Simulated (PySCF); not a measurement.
Work out the structure from these simulated measurements.

Elements present: C, H and O. Monoisotopic mass: 112.0160 u.

| Item | Value |
| --- | --- |
| Rotational structure | rotational constants A, B, C: 5.339, 1.566, 1.211 GHz [PBE0-D3(BJ)/def2-TZVP] |
| NMR, other nuclei | isotropic shieldings of nuclei other than C and H, by class: -58 (1 O), 22 (1 O), 127 (1 O) ppm [GIAO B97-2/pcSseg-2] |
| Dipole | 2.03 D [B97-2/pcSseg-2] |
| 13C NMR | chemical shifts (computed TMS as zero) by class: 169.0 (1 C), 157.9 (1 C), 149.3 (1 C), 125.3 (1 C), 117.3 (1 C) ppm [GIAO B97-2/pcSseg-2] |
| 1H NMR | chemical shifts (computed TMS as zero) by class: 8.33 (1 H), 7.51 (1 H), 7.00 (1 H), 5.95 (1 H) ppm [GIAO B97-2/pcSseg-2] |

Electronic properties: PySCF, gas phase, density fitting. Levels stand in brackets. Geometry: PBE0-D3(BJ)/def2-TZVP, one conformer, isolated molecule. NMR values are class means; diastereotopic atoms form classes of their own.

Question: Which formula fits the mass and the elements?

Answer: C5H4O3 (calculated 112.0160). No other formula that holds each of these elements comes within 0.0003 u with a fitting electron parity and a possible valence count.

Question: Give a SMILES that accounts for the data.

Answer: Numbering: `[O:1]=[C:2]([OH:3])[c:4]1[cH:5][cH:6][o:7][cH:8]1`. Its formula, C5H4O3, gives 4 degrees of unsaturation: 1 ring and 3 π bonds in the structure found (Kekulé form). 5 carbons fall into 5 classes; from least to most shielded: carboxylic acid carbon [C2] (169.0 ppm), aromatic CH next to a ring oxygen [C8] (157.9 ppm), aromatic CH next to a ring oxygen [C6] (149.3 ppm), substituted aromatic carbon [C4] (125.3 ppm), aromatic CH carbon [C5] (117.3 ppm). Hydrogen classes from least to most shielded: 1 H on an aromatic CH next to a ring oxygen, C8 (8.33 ppm), 1 H on an aromatic CH next to a ring oxygen, C6 (7.51 ppm), 1 H on an aromatic CH carbon, C5 (7.00 ppm), 1 H on an acid hydroxyl oxygen, O3 (5.95 ppm). The other shieldings belong to: -58 ppm, acid carbonyl oxygen [O1]; 22 ppm, furan-type oxygen [O7]; 127 ppm, acid hydroxyl oxygen [O3]. The optimised geometry has point group Cs and is an asymmetric top. Structure: `c1(cocc1)C(O)=O`. Computed isomers that give other values at the same levels: `O=C(O)c1ccco1` (13C chemical shifts (computed TMS as zero) by class: 164.2 (1 C), 152.6 (1 C), 151.9 (1 C), 128.4 (1 C), 118.3 (1 C) ppm). The assignments are read from this structure; whether some other isomer fits the data as well wasn't checked.

Conformer computed: `[O:1]=[C:2]([OH:3])[c:4]1[cH:5][cH:6][o:7][cH:8]1`: O1–C2–C4–C5 -179°, H–O3–C2–O1 0°.

Wall time of the runs with 12 atoms in the input: B97-2/pcSseg-2 NMR shielding (2 runs), 27 to 54 s each; PBE0-D3(BJ)/def2-TZVP geometry optimisation, 5.4 min. They ran on one thread of AMD EPYC 9R45 or Arm Neoverse V1. This isn't a like-for-like benchmark. The hosts were shared, so the times are rough.
